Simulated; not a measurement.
Reaction (redistribution): `[SiH3][Zn][GaH2]` + `[NH2][AlH][SiH2]O` → `[NH2][AlH][GaH2]` + `O[SiH2][Zn][SiH3]`

Program: an electronic-structure code. Geometries: PBE0-D4/def2-TZVP. ΔE: electronic, gas phase. CCSD(T)/CBS adds triple-zeta CCSD(T) − MP2 to the extrapolated MP2 energy (def2 sets, frozen cores). Functionals use def2-TZVPP. For Ga outer-core shells are correlated without core-valence functions, which leaves a few kJ/mol of doubt a bond. Scalar relativity is left out up to krypton. One conformer a species, not always the lowest.

(1) Is it downhill or uphill in electronic energy at CCSD(T)/CBS, and by how much? (Estimate.)

(2) What do these levels give: PBE0-D4, ωB97M-V, SCS-MP2/def2-TZVPP, MP2/def2-QZVPP, MP2/CBS(def2), CCSD/CBS(def2)? (Estimate.)

Largest T1 diagnostic among the species: 0.014.

Answers

(1) The program gave: Uphill: ΔE = +6.3 kJ/mol.

(2) The program gave: PBE0-D4 5.8, ωB97M-V 3.8, SCS-MP2/def2-TZVPP 6.4, MP2/def2-QZVPP 5.3, MP2/CBS(def2) 5.6, CCSD/CBS(def2) 6.8 kJ/mol.

In def2-TZVPP, CCSD(T) changes the Hartree–Fock value by −4.5 kJ/mol (the triples alone add −0.5 kJ/mol) and MP2 by −5.3 kJ/mol.

Wall times of runs on species here (8 to 10 atoms): PBE0-D4/def2-TZVPP single point (4 runs), 2.6 to 3.4 s each; PBE0-D4/def2-TZVP vibrational analysis (3 runs), 80 s to 2.1 min each. They ran on 2 to 4 threads of various AMD EPYC, Arm Neoverse and Intel Xeon processors. The hosts were shared with other jobs. The program was a development build.
